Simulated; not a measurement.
`C[S][Zn][F]` + `O[SiH3]` → `[F][Zn][O][SiH3]` + CH₃SH at 600 K and 1 bar (ligand exchange at a Zn–S bond).

Computed with an electronic-structure code on PBE0-D4/def2-TZVP structures; ΔE is electronic, products minus reactants. CBS: MP2 limit from def2 TZ/QZ plus the TZ coupled-cluster correction, frozen cores. This one scheme is used for every species. Scalar relativity is left out up to krypton. One conformer a species, not always the lowest.

| species | CCSD(T)/CBS energy (Eh) | H − E (kJ/mol) | S (J/(mol·K)) |
| --- | --- | --- | --- |
| `C[S][Zn][F]` | -2315.86770 | 155.5 | 404.0 |
| `O[SiH3]` | -366.69042 | 135.7 | 307.9 |
| `[F][Zn][O][SiH3]` | -2244.31866 | 132.6 | 421.5 |
| CH₃SH | -438.22835 | 152.3 | 296.8 |

H − E and S are ideal-gas, rigid-rotor, harmonic terms from PBE0-D4/def2-TZVP, for one conformer and one mirror image of each species. 1 Eh = 2625.50 kJ/mol, R = 8.31446 J/(mol·K).

**Question.** By hand: ΔE, ΔH, ΔS and ΔG.

**Answer.** ΔE = (-2244.31866) + (-438.22835) − (-2315.86770) − (-366.69042) = 0.01111 Eh = 29.2 kJ/mol. Δ(H − E) = 132.6 + 152.3 − 155.5 − 135.7 = -6.3, so ΔH = 22.9 kJ/mol. ΔS = 421.5 + 296.8 − 404.0 − 307.9 = 6.4 J/(mol·K). ΔG = 22.9 − 600 × (6.4)/1000 = 19.1 kJ/mol.

**Question.** By hand: the equilibrium constant, and the temperature at which ΔG would vanish if ΔH and ΔS stayed fixed.

**Answer.** log₁₀ K = −ΔG/(RT ln 10) = -1.7. ΔG = 0 at ΔH/ΔS = 3578 K, far beyond where these terms or the molecules hold.

The number of gas molecules stays the same, so ΔS is small and ΔH decides. A doubt of 5 kJ/mol in ΔE shifts log₁₀ K by 0.4 here. Other conformers and mirror images would add mixing entropy, several J/(mol·K) or more a flexible species. Modes under 60 cm⁻¹, often nearly free rotors, make the harmonic entropy too high. These are equilibria of isolated gas molecules and say nothing of rates. Largest T1 diagnostic: 0.017 (customary marks: 0.02 for closed shells, 0.045 for open ones).

Wall times of runs on species here (6 to 7 atoms): PBE0-D4/def2-TZVP relaxation (4 runs), 2.7 to 35 s each; PBE0-D4/def2-TZVP vibrational analysis (4 runs), 7.5 to 75 s each. They ran on 2 to 4 threads of Arm Neoverse V2 or Intel Xeon 6975P-C (where recorded). Some hosts were shared, so the times are rough. The program was a development build.
